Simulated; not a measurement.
C2H6ClInSi (`C=[C]([SiH3])[InH][Cl]`) at its PBE0-D4/def2-TZVP geometry, where that method's forces vanish. Total charge 0; spin multiplicity 1. In: def2 effective core potential.

```xyz
11

C     0.5190   -1.4377    0.2398
C     0.0652   -0.1931    0.0646
Si   -0.5305    0.8384    1.4882
In    0.0659    0.5349   -1.9391
Cl    0.9112   -1.1543   -3.3466
H     0.8733   -2.0603   -0.5804
H     0.5572   -1.8977    1.2285
H    -1.9470    1.2420    1.2685
H    -0.4230    0.0812    2.7654
H     0.2726    2.0889    1.5838
H    -0.3639    1.9575   -2.7727
```

Task: What forces (eV/Å) does ωB97M-V/def2-TZVPP give on these atoms in the Gaussian-basis code of the program? (Best estimate.)

Result: The calculation gave: 
```
C1   0.014 -0.041  0.015
C2   0.003  0.017 -0.062
Si3 -0.050  0.075  0.149
In4 -0.003  0.023 -0.043
Cl5 -0.009  0.018  0.018
H6  -0.031  0.057  0.067
H7  -0.007  0.046 -0.077
H8   0.159 -0.047  0.021
H9  -0.010  0.082 -0.147
H10 -0.088 -0.141 -0.014
H11  0.024 -0.088  0.072
```

Wall-clock times of runs on this molecule (11 atoms): PBE0-D4/def2-TZVPP single point, 1.6 s; B97M-V/def2-TZVPP single point, 3.8 s; PBE0-D4/def2-TZVP relaxation, 26 s; PBE0-D4/def2-TZVP vibrational analysis, 90 s. They ran on 4 threads of AMD EPYC 9R45. The hosts were shared, so the times are rough. The program was a development build.
